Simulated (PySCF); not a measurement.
Excited states between 380 and 750 nm. Vertical TDDFT excitations of isolated species (PySCF; the level stands beside each; core orbitals frozen in the response), one conformer each, no solvent.

1. `C=C[C@H]1COC=C1F`
2. `C#C[C@]1(C)CCN1`
3. `C=C(C)CC(F)=C=O`
4. `[SiH3][SiH2]Cc1ncco1`
5. `[H]/N=C/[C@@H]1CC12CC2`
6. `[H]/N=C\C[Si@H](Cl)CC#N`

For which of them does the calculation put a singlet between 380 and 750 nm?

3.

1. (CAM-B3LYP/def2-SVPD on a GFN2-xTB geometry) 218 nm (f 0.077); 203 nm (f 0.015); 195 nm (f 0.044); 189 nm (f 0.033); 176 nm (f 0.039).
2. (CAM-B3LYP/def2-SVPD on a GFN2-xTB geometry) 196 nm (f 0.014); 191 nm (f 0.003); 186 nm (f 0.017); 184 nm (f 0.001); 175 nm (f 0.011).
3. (CAM-B3LYP/def2-SVPD on a GFN2-xTB geometry) 487 nm (f 0.001); 227 nm (f 0.018); 205 nm (f 0.006); 193 nm (f 0.075); 176 nm (f 0.034). S1 lies in the visible range (380 to 750 nm), at 487 nm, f = 0.0009; light of that wavelength is green-blue, and its complementary colour is orange; a Tamm–Dancoff triplet lies at 593 nm, without intensity as long as spin–orbit coupling is left out.
4. (CAM-B3LYP/def2-SVPD on a GFN2-xTB geometry) 203 nm (f 0.247); 189 nm (f 0.016); 188 nm (f 0.018); 177 nm (f 0.043); 174 nm (f 0.029).
5. (CAM-B3LYP/def2-SVPD on a GFN2-xTB geometry) 233 nm (f 0.002); 175 nm (f 0.138); 172 nm (f 0.259); 161 nm (f 0.015); 159 nm (f 0.006).
6. (CAM-B3LYP/def2-SVPD on a GFN2-xTB geometry) 242 nm (f 0.001); 169 nm (f 0.002); 167 nm (f 0.104); 165 nm (f 0.042); 163 nm (f 0.008).

Time and hardware: 6 timed runs behind this (TDDFT CAM-B3LYP/def2-SVPD; inputs of 15 to 17 atoms) took 35 s to 1.9 min of wall time each (median 55 s), on one thread of various AMD EPYC, Arm Neoverse and Intel Xeon processors (where recorded). Some hosts were shared with other jobs, which can slow a run.
